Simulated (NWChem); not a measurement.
System: AlH₅S; SMILES of its parts S.[AlH3]

The following NWChem deck was run.

```
start job
memory heap 200 mb stack 900 mb global 1100 mb
geometry units angstroms noautoz
  Al     0.027333    -1.391580     0.012277
  H      1.540231    -1.624565     0.463080
  H     -1.140167    -1.496340     1.095053
  H     -0.345254    -1.573918    -1.530839
  S      0.159972     1.209866     0.047994
  H      0.922229     1.414005    -1.046965
  H     -0.988728     1.504684    -0.596419
end
basis spherical
  * library def2-svp
end
dft
  xc xcamb88 1.00 lyp 1.0 hfexch 1.00
  cam 0.33 cam_alpha 0.0 cam_beta 1.0
  iterations 150
  mulliken
end
task dft energy
```

Parts of the log:

```
             Northwest Computational Chemistry Package (NWChem) 7.3.0
             --------------------------------------------------------

 CS  symmetry detected

                             Geometry "geometry" -> ""
                             -------------------------

 Output coordinates in angstroms (scale by  1.889725989 to convert to a.u.)

  No.       Tag          Charge          X              Y              Z
 ---- ---------------- ---------- -------------- -------------- --------------
    1 Al                  13.0000     0.02021427    -1.37807407     0.00000000
    2 H                    1.0000     0.80640099    -1.54606027     1.37843787
    3 H                    1.0000     0.80640099    -1.54606027    -1.37843787
    4 H                    1.0000    -1.56697244    -1.56277152     0.00000000
    5 S                   16.0000     0.08187210     1.22626623     0.00000000
    6 H                    1.0000    -0.80928433     1.47479763     0.98272201
    7 H                    1.0000    -0.80928433     1.47479763    -0.98272201

 Effective nuclear repulsion energy (a.u.)      81.7913754920

      Symmetry information
      --------------------

 Group name             Cs
 Group number              2
 Group order               2
 No. of unique centers     5

                                 NWChem DFT Module
                                 -----------------

 Summary of "ao basis" -> "ao basis" (spherical)
 ------------------------------------------------------------------------------
       Tag                 Description            Shells   Functions and Types
 ---------------- ------------------------------  ------  ---------------------
 Al                         def2-svp                 8       18   4s3p1d
 H                          def2-svp                 3        5   2s1p
 S                          def2-svp                 8       18   4s3p1d

      Symmetry analysis of basis
      --------------------------

        a'         40
        a"         21

            General Information
            -------------------
          SCF calculation type: DFT
          Wavefunction type:  closed shell.
          No. of atoms     :     7
          No. of electrons :    34
           Alpha electrons :    17
            Beta electrons :    17
          Charge           :     0
          Spin multiplicity:     1
          Use of symmetry is: on ; symmetry adaption is: on
          Maximum number of iterations: 150
          AO basis - number of functions:    61
                     number of shells:    31
          Convergence on energy requested:  1.00D-06
          Convergence on density requested:  1.00D-05
          Convergence on gradient requested:  5.00D-04

              XC Information
              --------------
                     Hartree-Fock (Exact) Exchange  1.000
                   CAM-Becke88 Exchange Functional  1.000
              Lee-Yang-Parr Correlation Functional  1.000

           Range-Separation Parameters
           ---------------------------
           Alpha           :  0.00
           Beta            :  1.00
           Gamma           :  0.33
           Short-Range HF  :     F

             Grid Information
             ----------------
          Grid used for XC integration:  medium
          Radial quadrature: Mura-Knowles
          Angular quadrature: Lebedev.
          Tag              B.-S. Rad. Rad. Pts. Rad. Cut. Ang. Pts.
          ---              ---------- --------- --------- ---------
          Al                  1.25       88          10.0       590
          H                   0.35       45          11.0       434
          S                   1.00       88          10.0       590
          Grid pruning is: on
          Number of quadrature shells:   311
          Spatial weights used:  Erf1

      Superposition of Atomic Density Guess
      -------------------------------------

 Sum of atomic energies:        -641.63513070

      Non-variational initial energy
      ------------------------------

 Total energy =    -641.971688
 1-e energy   =   -1051.041145
 2-e energy   =     327.278081
 HOMO         =      -0.341641
 LUMO         =       0.042308

      Symmetry analysis of molecular orbitals - initial
      -------------------------------------------------

  Numbering of irreducible representations:

     1 a'          2 a"

  Orbital symmetries:

     1 a'          2 a'          3 a'          4 a"          5 a'
     6 a'          7 a'          8 a"          9 a'         10 a'
    11 a'         12 a'         13 a"         14 a'         15 a'
    16 a"         17 a'         18 a'         19 a"         20 a'
    21 a"         22 a'         23 a'         24 a'         25 a"
    26 a'         27 a'

     ---------------------------------------------
      Total Density - Mulliken Population Analysis
     ---------------------------------------------

    Atom       Charge   Shell Charges
 -----------   ------   -------------------------------------------------------
    1 Al  13    12.53   2.00  1.99  0.95  0.22  5.93  0.71  0.62  0.10
    2 H    1     1.25   0.73  0.51  0.01
    3 H    1     1.25   0.73  0.51  0.01
    4 H    1     1.25   0.73  0.51  0.01
    5 S   16    16.15   2.00  1.99  1.17  0.62  5.94  1.73  2.67  0.03
    6 H    1     0.79   0.57  0.19  0.03
    7 H    1     0.79   0.57  0.19  0.03

[...]
```

Level: LC-BLYP (range parameter 0.33 per bohr)/def2-SVP. All runs use the structure optimised with B3LYP/6-31G* (spherical d).
